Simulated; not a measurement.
Two isomers of C2H6B2: A = `BC(B)=C`, B = `B/C=C/B`.

Program: an electronic-structure code. Geometries: PBE0-D4/def2-TZVP. ΔE: electronic, gas phase. CBS: MP2 limit from def2 TZ/QZ plus the TZ coupled-cluster correction, frozen cores. DFT in def2-TZVPP.

A:

```xyz
10

B     1.480   -0.164    0.393
C    -0.010   -0.014    0.001
B    -0.670    1.301   -0.479
C    -0.793   -1.114    0.084
H     2.235    0.762    0.341
H     1.891   -1.232    0.757
H    -1.838    1.310   -0.757
H    -0.041    2.314   -0.579
H    -1.851   -1.088   -0.175
H    -0.402   -2.075    0.414
```

B:

```xyz
10

B    -1.0678    1.6624   -0.0083
C    -0.2563    0.4366    0.4652
C     0.4611   -0.3101   -0.4047
B     1.0094   -1.6985   -0.0089
H    -0.7601    2.1997   -1.0329
H    -2.0098    2.0645    0.6095
H    -0.3294    0.0703    1.4901
H     0.5365    0.0580   -1.4289
H     1.2513   -2.5322   -0.8320
H     1.1650   -1.9507    1.1509
```

(1) Which isomer does CCSD(T)/CBS put lower? Give the gap. (An estimate is asked.)

(2) Give E(B) − E(A) in kJ/mol with CCSD(T)/def2-TZVPP, PBE-D4, HF/def2-TZVPP, CCSD(T)/def2-SVP, r2SCAN-D4, LDA (SPW92), ωB97M-V. (Estimate.)

(3) Does the order hold for the free energy at 298.15 K (harmonic terms from PBE0-D4)? (Estimate.)

Largest T1 diagnostic: 0.011.

Results:

(1) The calculation gave: A, by 2.9 kJ/mol.

(2) The calculation gave: CCSD(T)/def2-TZVPP 3.3, PBE-D4 -0.7, HF/def2-TZVPP 5.2, CCSD(T)/def2-SVP 2.8, r2SCAN-D4 -0.1, LDA (SPW92) -1.0, ωB97M-V 4.0. The order is the other way round with PBE-D4, LDA (SPW92).

(3) The program gave: Yes: G(B) − G(A) = +2.0 kJ/mol.

From BLYP to BHLYP (50 % exact exchange), in def2-TZVPP and without D4, E(B) − E(A) moves by +5.2 kJ/mol. Leaving LDA and LC-ωPBE aside and taking each functional with its dispersion term where it has one, the values, not all of them listed here, spread over 4.9 kJ/mol, from BLYP-D4 to ωB97M-V.

Wall-clock times of runs on species here (10 atoms): BLYP-D4/def2-TZVPP single point (2 runs), 1.4 to 2.1 s each; LC-wPBE/def2-TZVPP single point (2 runs), 1.9 to 2.5 s each; CCSD(T)/def2-SVP single point (2 runs), 2 to 2.8 s each; B97M-V/def2-TZVPP single point (2 runs), 4.8 to 9.5 s each; PBE0-D4/def2-TZVP relaxation (2 runs), 9.5 to 61 s each; PBE0-D4/def2-TZVP vibrational analysis (2 runs), 78 s to 2 min each. They ran on 2 threads of AMD EPYC 9B14 or Arm Neoverse V1. The hosts were shared with other jobs. The program was a development build.
